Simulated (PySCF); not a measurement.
3,4-difluoro-2H-oxete (C3H2F2O), SMILES FC1=C(F)OC1.

The structure is a stationary point at B3LYP-D3(BJ)/def2-SVP.

The numbers are results of TDDFT-PBE/def2-SVPD (PySCF), not measurements.

Vertical excitations. The molecule is in vacuum. State labels are in the subgroup Cs.

Question: Give excitation energies, oscillator strengths and character. (The exact figures need the calculation; the answer reports its results.)

Answer: 
```
state  symmetry  energy (eV)  λ (nm)      f                            main pairs
-----  --------  -----------  ------  -----  ------------------------------------
S1           A"         5.30     234  0.008                        HOMO→LUMO 99 %
S2           A"         5.56     223  0.000                      HOMO→LUMO+2 99 %
S3           A"         5.90     210  0.005                     HOMO→LUMO+3 100 %
S4           A'         6.51     191  0.053    HOMO→LUMO+1 75 %, HOMO→LUMO+5 21 %
S5           A"         7.13     174  0.002                      HOMO→LUMO+4 99 %
S6           A'         7.28     170  0.081    HOMO→LUMO+5 77 %, HOMO→LUMO+1 17 %
S7           A"         7.78     159  0.005                     HOMO→LUMO+6 100 %
S8           A"         8.14     152  0.003                      HOMO−1→LUMO 91 %
S9           A"         8.15     152  0.001                      HOMO→LUMO+7 92 %
S10          A"         8.49     146  0.000  HOMO−1→LUMO+2 83 %, HOMO→LUMO+8 14 %
T1           A'         4.46     278      0                      HOMO→LUMO+1 98 %
T2           A"         5.03     246      0                        HOMO→LUMO 99 %
T3           A"         5.37     231      0                     HOMO→LUMO+2 100 %
T4           A"         5.82     213      0                      HOMO→LUMO+3 99 %
```
Triplets are in the Tamm–Dancoff approximation, which puts them higher than full response would, so one can lie above its singlet here.
